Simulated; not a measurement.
The mean radii <r> (bohr) of the occupied orbitals of an atom or ion are listed with their occupations. Method: non-relativistic Kohn-Sham, PBE, spin-unpolarised, spherical densities, point nucleus; computed with a radial shooting solver on a logarithmic mesh with Libxc functionals.

| orbital | occ. | <r> |
|---|---|---|
| 1s | 2 | 0.01496 |
| 2s | 2 | 0.06240 |
| 2p | 6 | 0.05256 |
| 3s | 2 | 0.1542 |
| 3p | 6 | 0.1459 |
| 3d | 10 | 0.1259 |
| 4s | 2 | 0.3236 |
| 4p | 6 | 0.3215 |
| 4d | 10 | 0.3145 |
| 4f | 14 | 0.2953 |
| 5s | 2 | 0.6522 |
| 5p | 6 | 0.6745 |
| 5d | 10 | 0.7340 |
| 6s | 2 | 1.503 |
| 6p | 6 | 1.705 |
| 5f | 13 | 0.9959 |
| 7s | 1 | 4.145 |

Name the element and its charge.

Answer. Z = 101, mendelevium, charge +1: Md+ in [Rn] 5f13 7s1. The 1s radius gives Z: for a bare nucleus <r> = 1.5/Z, 0.01485 bohr for Z = 101, and screening makes it slightly larger (0.01496 here). The occupations add up to 100, and the charge is Z minus that.

The run behind this took 0.12 s on one thread (processor not recorded).
